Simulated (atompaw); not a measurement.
# Th PAW (atompaw): all-electron and pseudo phase curves

Th (Z = 90), PAW, made with atompaw 4.2.0.5 (PBE, scalar-relativistic). Core [Xe] 4f14 5d10, reference 5f0 6s2 6p6 6d2 7s1.5 7p0 (charge +0.5). Waves: 6s (bound): rc 2.80 bohr; 7s (bound): rc 2.80 bohr; 6p (bound): rc 2.75 bohr; 7p (bound, empty): rc 2.50 bohr; 6d (bound): rc 3.00 bohr; 6d channel at -0.1 Ry: rc 3.00 bohr; 5f (bound, empty): rc 3.00 bohr; 5f channel at 1.65 Ry: rc 1.50 bohr. Local part: troulliermartins scheme with l = 4 at 0 Ry, radius 2.45 bohr. Core correction: smooth core density matched at 2.90 bohr. Augmentation charge: sinc compensation charge, radius 2.20 bohr; PAW radius 3.00 bohr; waves and projectors: custom polynom2 7 10 vanderbiltortho.

The phase is arctan(r·u′/u) with u = r·R(r), unwrapped; energies in Ry, scanned from -6 to 5 Ry. A pole is an energy at which the radial function vanishes at the test radius. The pseudo phase is shifted by a multiple of π to meet the all-electron one at the reference energy, and phase errors are pseudo minus all-electron; the curves can meet again beyond the range given. Levels narrower than the energy grid can be missing from the lists of poles. n/a: not evaluated, since a narrow level or a reset projector energy made the automatic matching unsafe.

| channel | radius (bohr) | reference energy (Ry) | poles, all-electron | poles, pseudo | unbroken range about the reference energy with phases within 0.05 rad | phase error 1 Ry above the reference energy (rad) |
| --- | --- | --- | --- | --- | --- | --- |
| s | 3.02 | -0.50 | -3.51, 2.43 | -3.51, -1.35, 2.62 | above -1.2 | +0.021 |
| p | 3.02 | -0.24 | -1.65, 4.20 | -1.65 | n/a | n/a |
| d | 3.02 | -0.42 | 0.65 | 0.65, 4.04 | below 2.3 | -0.000 |
| f | 3.02 | -0.49 | -0.34, 3.75 | -0.34, 4.17 | below 4.5 | +0.014 |

Note: ghost states, extra bound levels that the all-electron valence spectrum of the same l lacks: p at -68.3 eV, s at -18.6 eV. A true bound ghost makes a file unfit for plane-wave use.

Phases in the d channel:

| E (Ry) | all-electron | pseudo |
| --- | --- | --- |
| -6.00 | 1.428 | 1.427 |
| -5.76 | 1.424 | 1.424 |
| -5.52 | 1.421 | 1.420 |
| -5.28 | 1.417 | 1.416 |
| -5.04 | 1.412 | 1.412 |
| -4.80 | 1.408 | 1.407 |
| -4.56 | 1.403 | 1.402 |
| -4.32 | 1.397 | 1.396 |
| -4.08 | 1.391 | 1.390 |
| -3.84 | 1.384 | 1.383 |
| -3.60 | 1.376 | 1.375 |
| -3.36 | 1.367 | 1.366 |
| -3.12 | 1.356 | 1.356 |
| -2.88 | 1.344 | 1.344 |
| -2.64 | 1.329 | 1.329 |
| -2.40 | 1.312 | 1.311 |
| -2.16 | 1.289 | 1.289 |
| -1.92 | 1.260 | 1.260 |
| -1.68 | 1.220 | 1.219 |
| -1.44 | 1.160 | 1.160 |
| -1.20 | 1.064 | 1.064 |
| -0.96 | 0.879 | 0.879 |
| -0.72 | 0.442 | 0.442 |
| -0.48 | -0.454 | -0.454 |
| -0.24 | -1.077 | -1.077 |
| 0.00 | -1.330 | -1.330 |
| 0.24 | -1.455 | -1.455 |
| 0.48 | -1.531 | -1.532 |
| 0.72 | -1.585 | -1.585 |
| 0.96 | -1.627 | -1.628 |
| 1.20 | -1.665 | -1.666 |
| 1.44 | -1.701 | -1.704 |
| 1.68 | -1.738 | -1.744 |
| 1.92 | -1.780 | -1.793 |
| 2.16 | -1.832 | -1.859 |
| 2.40 | -1.902 | -1.965 |
| 2.64 | -2.005 | -2.177 |
| 2.88 | -2.178 | -2.768 |
| 3.12 | -2.509 | -3.864 |
| 3.36 | -3.127 | -4.354 |
| 3.60 | -3.776 | -4.543 |
| 3.84 | -4.135 | -4.648 |
| 4.08 | -4.319 | -4.723 |
| 4.32 | -4.425 | -4.792 |
| 4.56 | -4.494 | -4.867 |
| 4.80 | -4.542 | -4.968 |

Cost: the atompaw run behind this took 11 s of wall time on one thread (processor not recorded).
